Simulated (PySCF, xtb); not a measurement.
C3H4ClF, SMILES C/C=C(\F)Cl.

Harmonic wavenumbers (cm⁻¹) from xtb 6.7.1 with GFN2-xTB at its own minimum, in rising order: 136, 208, 210, 342, 432, 478, 728, 816, 998, 1009, 1031, 1131, 1254, 1399, 1464, 1472, 1722, 3009, 3023, 3064, 3112.

Q: What does PBE-D3(BJ)/def2-SVP (PySCF) give at its own minimum? (An estimate is asked for; the answer gives what the named calculation found.)

A: 140, 202, 221, 372, 456, 542, 747, 782, 974, 1001, 1037, 1121, 1278, 1347, 1406, 1409, 1707, 2964, 3030, 3086, 3140. Paired by order, the mean absolute difference is 26 cm⁻¹ and the zero-point energies are 38.6 and 38.5 kcal/mol.
